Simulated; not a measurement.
Input (B3LYP-D3(BJ)/def2-TZVP):

Input:
```yaml
crystal:
  periodic: [false, false, false]
  atoms:
    - {symbol: Bi, position_ang: [-0.00000000, -0.00000000, -0.77392244]}
    - {symbol: Br, position_ang: [0.00000000, 0.00000000, 1.83530178]}
basis:
  gaussian:
    orbitals: def2-TZVP
hamiltonian:
  xc: b3lyp
  dispersion: d3bj
magnetization: {spin_polarized: true, initial_magnetization: 2}
phonons: {temperatures: {t_min: 298.15, t_max: 298.15, t_step: 100}}
```

Output:

```
Functional definition: B3LYP
integrals: 0.04 GiB planned
862 factors; integrals over basis functions are off by at most 2.7e-4 eV
mean field: 0.63 GiB planned
mean field evaluation 1: about -75890.0934 eV, gradient 7.8e0 eV
mean field evaluation 2: about -75888.9783 eV, gradient 1.5e1 eV
mean field evaluation 4: about -75890.5577 eV, gradient 3.8e-1 eV
mean field evaluation 8: about -75890.5648 eV, gradient 4.7e-2 eV
mean field evaluation 16: about -75890.5649 eV, gradient 9.2e-5 eV
mean field -75890.56485950 eV, -2788.9268181143 hartree, gradient 9.1e-6 eV, S^2 2.003250; 0 other end points of the search recorded, 0 dependent functions left out
the calculation of the forces begins
reference -75890.56504663 eV, -2788.9268249910 hartree; 30, 28 occupied and 68, 70 virtual orbitals, 862 factors
these checks for a lower state are left out or cut short: stability, starts, cluster_reference, orbital_swaps, neighbouring_geometries, increment
integrals: 0.04 GiB planned
862 factors; integrals over basis functions are off by at most 2.7e-4 eV
mean field: 0.63 GiB planned
mean field -75890.56485951 eV, -2788.9268181146 hartree, gradient 1.6e-6 eV, S^2 2.003250; 0 other end points of the search recorded, 0 dependent functions left out
the calculation of the forces begins
reference -75890.56504664 eV, -2788.9268249914 hartree; 30, 28 occupied and 68, 70 virtual orbitals, 862 factors
these checks for a lower state are left out or cut short: stability, starts, cluster_reference, orbital_swaps, neighbouring_geometries, increment
integrals: 0.04 GiB planned
862 factors; integrals over basis functions are off by at most 2.7e-4 eV
mean field: 0.63 GiB planned
mean field evaluation 32: about -75890.5649 eV, gradient 2.8e-6 eV
mean field -75890.56485951 eV, -2788.9268181146 hartree, gradient 1.6e-6 eV, S^2 2.003250; 0 other end points of the search recorded, 0 dependent functions left out
the calculation of the forces begins
reference -75890.56504664 eV, -2788.9268249914 hartree; 30, 28 occupied and 68, 70 virtual orbitals, 862 factors
these checks for a lower state are left out or cut short: stability, starts, cluster_reference, orbital_swaps, neighbouring_geometries, increment
integrals: 0.04 GiB planned
862 factors; integrals over basis functions are off by at most 2.7e-4 eV
mean field: 0.63 GiB planned
mean field -75890.56485951 eV, -2788.9268181146 hartree, gradient 1.6e-6 eV, S^2 2.003250; 0 other end points of the search recorded, 0 dependent functions left out
the calculation of the forces begins
reference -75890.56504664 eV, -2788.9268249914 hartree; 30, 28 occupied and 68, 70 virtual orbitals, 862 factors
these checks for a lower state are left out or cut short: stability, starts, cluster_reference, orbital_swaps, neighbouring_geometries, increment
integrals: 0.04 GiB planned
862 factors; integrals over basis functions are off by at most 2.7e-4 eV
mean field: 0.63 GiB planned
mean field -75890.56485951 eV, -2788.9268181146 hartree, gradient 1.6e-6 eV, S^2 2.003250; 0 other end points of the search recorded, 0 dependent functions left out
the calculation of the forces begins
reference -75890.56504664 eV, -2788.9268249914 hartree; 30, 28 occupied and 68, 70 virtual orbitals, 862 factors
these checks for a lower state are left out or cut short: stability, starts, cluster_reference, orbital_swaps, neighbouring_geometries, increment
integrals: 0.04 GiB planned
862 factors; integrals over basis functions are off by at most 2.7e-4 eV
mean field: 0.63 GiB planned
mean field -75890.56480719 eV, -2788.9268161917 hartree, gradient 2.2e-6 eV, S^2 2.003241; 0 other end points of the search recorded, 0 dependent functions left out
the calculation of the forces begins
reference -75890.56499429 eV, -2788.9268230677 hartree; 30, 28 occupied and 68, 70 virtual orbitals, 862 factors
these checks for a lower state are left out or cut short: stability, starts, cluster_reference, orbital_swaps, neighbouring_geometries, increment
integrals: 0.04 GiB planned
862 factors; integrals over basis functions are off by at most 2.7e-4 eV
mean field: 0.63 GiB planned
mean field -75890.56484892 eV, -2788.9268177255 hartree, gradient 2.8e-6 eV, S^2 2.003258; 0 other end points of the search recorded, 0 dependent functions left out
the calculation of the forces begins
reference -75890.56503607 eV, -2788.9268246030 hartree; 30, 28 occupied and 68, 70 virtual orbitals, 862 factors
these checks for a lower state are left out or cut short: stability, starts, cluster_reference, orbital_swaps, neighbouring_geometries, increment
integrals: 0.04 GiB planned
862 factors; integrals over basis functions are off by at most 2.7e-4 eV
mean field: 0.63 GiB planned
mean field evaluation 64: about -75890.5649 eV, gradient 1.7e-5 eV
mean field -75890.56485951 eV, -2788.9268181146 hartree, gradient 1.6e-6 eV, S^2 2.003250; 0 other end points of the search recorded, 0 dependent functions left out
the calculation of the forces begins
reference -75890.56504664 eV, -2788.9268249914 hartree; 30, 28 occupied and 68, 70 virtual orbitals, 862 factors
these checks for a lower state are left out or cut short: stability, starts, cluster_reference, orbital_swaps, neighbouring_geometries, increment
integrals: 0.04 GiB planned
862 factors; integrals over basis functions are off by at most 2.7e-4 eV
mean field: 0.63 GiB planned
mean field -75890.56485951 eV, -2788.9268181146 hartree, gradient 1.6e-6 eV, S^2 2.003250; 0 other end points of the search recorded, 0 dependent functions left out
the calculation of the forces begins
reference -75890.56504664 eV, -2788.9268249914 hartree; 30, 28 occupied and 68, 70 virtual orbitals, 862 factors
these checks for a lower state are left out or cut short: stability, starts, cluster_reference, orbital_swaps, neighbouring_geometries, increment
integrals: 0.04 GiB planned
862 factors; integrals over basis functions are off by at most 2.7e-4 eV
mean field: 0.63 GiB planned
mean field -75890.56485951 eV, -2788.9268181146 hartree, gradient 1.6e-6 eV, S^2 2.003250; 0 other end points of the search recorded, 0 dependent functions left out
the calculation of the forces begins
reference -75890.56504664 eV, -2788.9268249914 hartree; 30, 28 occupied and 68, 70 virtual orbitals, 862 factors
these checks for a lower state are left out or cut short: stability, starts, cluster_reference, orbital_swaps, neighbouring_geometries, increment
integrals: 0.04 GiB planned
862 factors; integrals over basis functions are off by at most 2.7e-4 eV
mean field: 0.63 GiB planned
mean field -75890.56485951 eV, -2788.9268181146 hartree, gradient 1.6e-6 eV, S^2 2.003250; 0 other end points of the search recorded, 0 dependent functions left out
the calculation of the forces begins
reference -75890.56504664 eV, -2788.9268249914 hartree; 30, 28 occupied and 68, 70 virtual orbitals, 862 factors
these checks for a lower state are left out or cut short: stability, starts, cluster_reference, orbital_swaps, neighbouring_geometries, increment
integrals: 0.04 GiB planned
862 factors; integrals over basis functions are off by at most 2.7e-4 eV
mean field: 0.63 GiB planned
mean field evaluation 96: about -75890.5648 eV, gradient 2.8e-6 eV
mean field -75890.56484892 eV, -2788.9268177255 hartree, gradient 2.8e-6 eV, S^2 2.003258; 0 other end points of the search recorded, 0 dependent functions left out
the calculation of the forces begins
reference -75890.56503607 eV, -2788.9268246030 hartree; 30, 28 occupied and 68, 70 virtual orbitals, 862 factors
these checks for a lower state are left out or cut short: stability, starts, cluster_reference, orbital_swaps, neighbouring_geometries, increment
integrals: 0.04 GiB planned
862 factors; integrals over basis functions are off by at most 2.7e-4 eV
mean field: 0.63 GiB planned
mean field -75890.56480719 eV, -2788.9268161917 hartree, gradient 2.2e-6 eV, S^2 2.003241; 0 other end points of the search recorded, 0 dependent functions left out
the calculation of the forces begins
reference -75890.56499429 eV, -2788.9268230677 hartree; 30, 28 occupied and 68, 70 virtual orbitals, 862 factors
Total energy: -75890.66164739 eV, -2788.9303750036 hartree
Atom 0 at    -0.000000    -0.000000    -0.773922 Å, force    -0.000000     0.000000    -0.002396 eV/Å
Atom 1 at     0.000000     0.000000     1.835302 Å, force    -0.000000    -0.000000     0.002396 eV/Å
Dipole moment:    -0.000000    -0.000000    -0.587895 e Å
Vibrations: 217.73 cm⁻¹, zero-point energy 0.013498 eV
```
